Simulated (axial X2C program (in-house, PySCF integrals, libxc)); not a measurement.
Worked dissociation energy of McO: HF, 2c

Calculated with an axial X2C code built on PySCF integrals. Two-component (2c) means X2C with spin–orbit coupling and atomic mean-field two-electron Coulomb and Gaunt terms. Basis: Mc dyall-cv3z [14s16p11d8f1g], O dyall-av3z [7s6p3d2f] (cores contracted in-house); Gaussian nuclei, density fitting, unrestricted open shells. Masses: Mc 290 u (mass number), O 15.995 u.

Molecular state: Ω = 1/2 (⟨Sz⟩ = -0.31, ⟨Lz⟩ = 0.81 at HF).

```
E(Mc) (2M_J = 3) : -50852.736760 hartree
E(O) (2M_J = 2)  : -74.866668 hartree
E(McO) at Re     : -50927.620075 hartree
ωe               : 374.3 cm⁻¹
ωexe             : 1.82 cm⁻¹
```

**Question.** Work out De and D0.

**Answer.** De = -50852.736760 + (-74.866668) − (-50927.620075) = 0.01665 hartree = 0.453 eV. The zero-point energy is ωe/2 − ωexe/4 = 187 cm⁻¹ = 0.023 eV, so D0 = 0.430 eV.

Occupations by symmetry block were frozen at the best pattern of an incomplete PBE0 search. Dissociation energies refer to the lowest single-determinant-based atoms at the same level and basis. Other states lie close and PBE0, whose exact exchange favours high spin, may order them wrongly; the determinant shown need not be the ground state. The nearest other 2c determinant of the search, Ω = 3/2, lies 0.38 eV up at the distance of the search. The determinant is spin-polarised beyond a pure state at some levels (its spin-free form has ⟨S²⟩ too high), which makes Re and μ there less reliable.

Hartree–Fock lacks correlation and underbinds, often by eV.

Each atomic determinant is the lowest at this level and need not be a pure J level. Totals compare only within one Hamiltonian and basis.

The calculation behind this (2 atoms in its input) took 22 s on one thread of Intel Xeon at 2.3 GHz. The host was shared with other jobs, which can slow a run.
